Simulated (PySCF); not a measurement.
Isomers C6H12O2Si:

A. SMILES [C@@H]1(C(C)=O)COCC[SiH2]1
B. SMILES C=C(C)O[C@@H]1[SiH2][C@H]1OC
C. SMILES COC(=O)/C=C\[SiH](C)C
D. SMILES C[C@@H]1C[C@@](C)(C(=O)O)[SiH2]1

Spectrum 1. $^{1}$H NMR (300 MHz, computed): δ 7.37 (m, 1H), 6.70 (d, 1H), 5.02 (m, 1H), 3.99 (s, 3H), 0.15 (d, 6H). $^{13}$C{$^{1}$H} NMR (computed): δ 176.7 (C), 169.2 (CH), 140.4 (CH), 54.1 (CH3), -1.5 (CH3).

Spectrum 2. $^{1}$H NMR (300 MHz, computed): δ 4.51 (m, 1H), 4.42 (m, 1H), 4.40 (m, 1H), 4.08 (m, 1H), 3.94 (m, 1H), 3.42 (m, 1H), 2.67 (m, 1H), 2.10 (s, 3H), 1.14 (m, 1H), 0.60 (m, 1H). $^{13}$C{$^{1}$H} NMR (computed): δ 211.6 (C), 72.4 (CH2), 70.5 (CH2), 44.2 (CH), 32.5 (CH3), 11.2 (CH2).

Spectrum 3. $^{1}$H NMR (300 MHz, computed): δ 4.44 (m, 1H), 4.29 (m, 1H), 4.11 (m, 1H), 3.76 (m, 1H), 3.46 (s, 3H), 2.87 (m, 1H), 2.83 (m, 1H), 1.87 (s, 3H). $^{13}$C{$^{1}$H} NMR (computed): δ 168.9 (C), 89.2 (CH2), 71.2 (CH), 62.4 (CH3), 60.7 (CH), 24.3 (CH3).

Spectrum 4. $^{1}$H NMR (300 MHz, computed): δ 5.79 (br s, 1H), 4.83 (m, 1H), 4.50 (m, 1H), 3.04 (m, 1H), 2.37 (m, 1H), 1.54 (m, 1H), 1.50 (s, 3H), 1.27 (d, 3H). $^{13}$C{$^{1}$H} NMR (computed): δ 182.4 (C), 41.7 (CH2), 34.7 (C), 23.9 (CH3), 22.3 (CH3), 19.1 (CH).

[PySCF 2.14.0 with density-fitted response routines: GFN2-xTB geometry; shielding tensors at PBE0/pcSseg-1 (GIAO); gas phase; non-relativistic; equivalent nuclei averaged; single conformer]

Scale: $^{1}$H (σref 31.72), $^{13}$C (σref 186.93) vs TMS (reference shieldings calculated alike). Where no couplings were computed, multiplicities follow the n + 1 count of equivalent neighbours, and m marks all less simple cases (inequivalent or close neighbours, rings, F or P nearby). Acid and N–H amide carbonyl carbons lie up to 10 ppm further downfield in solution (hydrogen bonding). Shifts are as computed. Against solution values, carbons near 30 ppm lie about +3 ppm off and those near 130 ppm about +5 ppm. Of 1211 compounds with measured shifts, 218 miss one by over three times the rms of a fit or turn the order of signals round; such compounds aren't used in these exercises. OH and NH positions are gas-phase values without hydrogen bonding to other molecules.

Match each spectrum to its structure.

## Answers

1–C, 2–A, 3–B, 4–D.

- Spectrum 1 (C): 5 $^{13}$C signals; δC 176.7 is an ester carbonyl carbon; δC 169.2 is a β carbon of a C=C–C=O unit.
- Spectrum 2 (A): 6 $^{13}$C signals; δC 211.6 is a ketone carbonyl carbon; δC 72.4 is an sp3 CH2 bonded to O.
- Spectrum 3 (B): 6 $^{13}$C signals; δC 168.9 is an alkene carbon bearing oxygen; δC 89.2 is a β carbon of an enol-ether or enamine type C=C.
- Spectrum 4 (D): 6 $^{13}$C signals; δC 182.4 is a carboxylic acid carbon; δC 41.7 is an sp3 CH2 in a ring.

Timing: 4 timed runs behind this (PBE0/pcSseg-1 NMR shielding; inputs of 21 atoms) needed 55 s to 2.5 min of wall time each, on one thread of Arm Neoverse V1 or Intel Xeon at 2.5 GHz. The hosts were shared with other jobs, which can slow a run.
